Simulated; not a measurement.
Saddle point of CH₃F₃OSi, closed shell (CH₃F₃OSi ([CH3][O][Si]([F])([F])[F]) → CH₂F₂OSi ([F][Si]1([F])[CH2][O]1) + HF; bonds formed: Si1–C4, F2–H5; bonds broken: Si1–F2, C4–H5), PBE0-D4/def2-TZVP structure:

Si1  (-0.804, -0.301, -0.128)
F2  (-0.535, 0.506, 1.680)
O3  (0.138, -0.526, -1.424)
C4  (1.006, 0.149, -0.408)
H5  (0.326, 0.536, 1.087)
F6  (-1.303, -1.645, 0.504)
F7  (-2.017, 0.650, -0.414)
H8  (1.844, -0.488, -0.128)
H9  (1.345, 1.120, -0.770)
(Å)

Energies are electronic, without zero-point energy. Barriers and step energies count from the start structure reached by relaxing down the imaginary mode; all methods use the PBE0-D4 structures, on which another method's saddle can fall below an end. Computed with an electronic-structure code (basis: def2-TZVPP, with def2-QZVPP for the basis limit); correlated methods freeze the cores. B3LYP uses VWN-RPA correlation. Extrapolation: Hartree–Fock as exp(−7.88 √X), correlation as X^−2.97.

```
      method  barrier (kcal/mol)  step energy (kcal/mol)
       SPW92               79.85                   82.27
      PBE-D4               83.33                   78.27
     BLYP-D4               90.17                   81.22
   r2SCAN-D4               90.24                   84.49
      B97M-V               94.16                   84.60
     PBE0-D4               90.62                   83.43
    B3LYP-D4               95.52                   85.50
  r2SCAN0-D4               94.96                   87.55
    BHLYP-D4              103.94                   91.55
CAM-B3LYP-D4               97.00                   87.96
     wB97X-V               93.97                   85.22
     wB97M-V               92.58                   84.39
      B2PLYP               96.10                   85.98
    PBE-QIDH                   ?                   86.75
  RPA on PBE                   ?                   83.44
          HF              117.51                   97.15
         MP2                   ?                   85.20
        CCSD               99.70                   87.39
     CCSD(T)               95.94                   85.43
```

(1) Fill in the withheld barriers. (An estimate is asked for; the value comes from the calculation.)

T1 diagnostic: at most 0.013. The end structure is not quite a true minimum (one mode of 33i cm⁻¹).

Results:

(1) By the calculation: PBE-QIDH 95.25; RPA on PBE 94.09; MP2 94.63 kcal/mol. Each is the energy of the saddle less that of the start structure, by the same method.

For comparison, the barrier by CCSD(T) at an estimated basis limit (MP2 extrapolated from triple and quadruple zeta, plus CCSD(T) − MP2 in triple zeta) is 95.98 kcal/mol.

Labels in which every atom is bracketed show which atoms are joined, not bond orders.

For scale, one of the runs: CCSD(T)/def2-TZVPP, 239 basis functions, launched by `dft run in.yaml --threads 8 --pin off --events-out ev --progress --plain --max-ram 19148MiB`. Time: 87 s of wall clock on 8 CPU threads of a Oxide Virtual Turin-like; the host was shared. Peak host memory: 5 GiB.
